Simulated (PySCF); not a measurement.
`O=[SH]c1ccc(F)s1`, C$_{4}$H$_{3}$FOS$_{2}$

Molfile (atoms numbered from 1):
```
C4H3FOS2
     RDKit          3D

 11 11  0  0  0  0  0  0  0  0999 V2000
    2.8529    0.4194    1.0419 O   0  0  0  0  0  0  0  0  0  0  0  0
    2.3858   -0.6912    0.2260 S   0  0  0  0  0  4  0  0  0  0  0  0
    0.6180   -0.3814   -0.0370 C   0  0  0  0  0  0  0  0  0  0  0  0
   -0.1107    0.5944    0.5635 C   0  0  0  0  0  0  0  0  0  0  0  0
   -1.4833    0.5455    0.2284 C   0  0  0  0  0  0  0  0  0  0  0  0
   -1.7482   -0.4890   -0.6066 C   0  0  0  0  0  0  0  0  0  0  0  0
   -2.9326   -0.8200   -1.1130 F   0  0  0  0  0  0  0  0  0  0  0  0
   -0.3543   -1.4343   -1.0146 S   0  0  0  0  0  0  0  0  0  0  0  0
    2.6713   -0.3018   -1.1128 H   0  0  0  0  0  0  0  0  0  0  0  0
    0.3320    1.3258    1.2145 H   0  0  0  0  0  0  0  0  0  0  0  0
   -2.2254    1.2352    0.5837 H   0  0  0  0  0  0  0  0  0  0  0  0
  1  2  2  0
  2  3  1  0
  3  4  2  0
  4  5  1  0
  5  6  2  0
  6  7  1  0
  6  8  1  0
  8  3  1  0
  2  9  1  0
  4 10  1  0
  5 11  1  0
M  END
```

Method: PySCF, GIAO CAM-B3LYP/pcSseg-1 magnetisability, rotational g tensor and spin-rotation constants, non-relativistic, gas phase. Geometry: GFN2-xTB.

Task: What are the magnetisability and the molar susceptibility?

Result: Isotropic -1233 × 10⁻³⁰ J/T², or -74.3 × 10⁻⁶ cm³/mol; principal values -1631, -1103, -967 × 10⁻³⁰ J/T², anisotropy 607 × 10⁻³⁰ J/T² (root of half the summed squared differences of the principal values). The susceptibility is in cgs units.

Task: Split it along the inertial axes a, b, c into diamagnetic and paramagnetic parts about the centre of mass, with the quadrupole moment.

Result: 
| axis | χ (10⁻⁶ cm³/mol) | diamagnetic (10⁻⁶ cm³/mol) | paramagnetic (10⁻⁶ cm³/mol) | summed x² of all electrons (Å²) | quadrupole Θ (D Å) |
| --- | --- | --- | --- | --- | --- |
| a | -62.6 | -372.9 | 310.3 | 315.1 | -12.51 |
| b | -62.0 | -1397.2 | 1335.2 | 73.6 | +10.09 |
| c | -98.2 | -1649.0 | 1550.8 | 14.3 | +2.42 |

Anisotropies 2χaa − χbb − χcc = +34.9 and 2χbb − χaa − χcc = +36.8 × 10⁻⁶ cm³/mol. Θ is traceless in Buckingham's convention.

Task: And the rotational g tensor?

Result: 
```tsv
axis	rotational constant (GHz)	g	nuclear part	electronic part
a	4.4026	-0.0820	0.5597	-0.6417
b	0.8365	-0.0210	0.5037	-0.5247
c	0.7064	-0.0043	0.5104	-0.5147
```
Asymmetric top; isotopes 12C, 19F, 1H, 16O, 32S; no vibrational averaging.

Timing: the PySCF run behind this (11 atoms in its input) took 58 s of wall time on one thread of Arm Neoverse N1, with a peak memory of 0.78 GiB. The host was shared with other jobs, which can slow a run.
